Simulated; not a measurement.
Reading a saddle point

A first-order saddle point of C$_{2}$H$_{7}$GaS, closed shell, PBE0-D4/def2-TZVP, with one imaginary mode of 1490i cm⁻¹:

```json
{"atom": "Ga1", "x (Å)": "-0.5235", "y (Å)": "0.2164", "z (Å)": "-0.6642"}
{"atom": "C2", "x (Å)": "1.1584", "y (Å)": "-1.0390", "z (Å)": "-0.0145"}
{"atom": "S3", "x (Å)": "-0.4774", "y (Å)": "-0.5567", "z (Å)": "-2.6282"}
{"atom": "H4", "x (Å)": "0.5897", "y (Å)": "-1.0262", "z (Å)": "-1.3403"}
{"atom": "C5", "x (Å)": "-1.1730", "y (Å)": "1.3388", "z (Å)": "0.7856"}
{"atom": "H6", "x (Å)": "0.6807", "y (Å)": "-1.5497", "z (Å)": "0.8263"}
{"atom": "H7", "x (Å)": "1.7925", "y (Å)": "-1.7859", "z (Å)": "-0.5074"}
{"atom": "H8", "x (Å)": "1.8314", "y (Å)": "-0.2563", "z (Å)": "0.3467"}
{"atom": "H9", "x (Å)": "-2.0507", "y (Å)": "1.8991", "z (Å)": "0.4634"}
{"atom": "H10", "x (Å)": "-0.3924", "y (Å)": "2.0392", "z (Å)": "1.0871"}
{"atom": "H11", "x (Å)": "-1.4358", "y (Å)": "0.7203", "z (Å)": "1.6454"}
```

Program: an electronic-structure code. Basis: def2-TZVPP and def2-QZVPP. Cores are frozen in the correlated methods. Filled d shells of the heavier atoms are correlated. The def2 sets are not built for correlating such inner shells, so the correlated values are less sure here. Extrapolation: Hartree–Fock as exp(−7.88 √X), correlation as X^−2.97.

Which contacts change along the imaginary mode, and what lies on either side? (A judgement: the text doesn't fix the answer.)

The calculation gives: The step is C₂H₇GaS ([CH3][Ga]([CH3])[SH]) → CH₃GaS ([CH3][Ga][S]) + CH₄, with the molecules in contact on both sides. Shortening one way: C2–H4; lengthening the same way: Ga1–C2, S3–H4.
```
  pair  one side (Å)  saddle (Å)  other side (Å)
 C2–H4          3.30        1.44            1.09
Ga1–C2          1.96        2.20            3.55
 S3–H4          1.34        1.74            3.45
```

Which side is lower, and how far does the saddle lie above each? (Judge from chemistry; the value comes from the calculation.)

By the calculation: The side with Ga1–C2, S3–H4 short is lower by 41.1 kJ/mol; the saddle lies 209.0 kJ/mol above it and 167.9 kJ/mol above the other (CCSD(T) at an estimated basis limit (MP2 extrapolated from triple and quadruple zeta, plus CCSD(T) − MP2 in triple zeta); electronic energies).

No T1 diagnostic of these runs exceeds 0.016. The start structure is not quite a true minimum (one mode of 27i cm⁻¹).

Labels in which every atom is bracketed show which atoms are joined, not bond orders.

For scale, one of the runs: CCSD(T)/def2-TZVPP, 250 basis functions, launched by `dft run in.yaml --threads 8 --pin off --events-out ev --progress --plain --max-ram 19148MiB`. Time: 100 s of wall clock on 8 CPU threads of an Arm Neoverse V1; the host was shared. Peak host memory: 5.2 GiB.
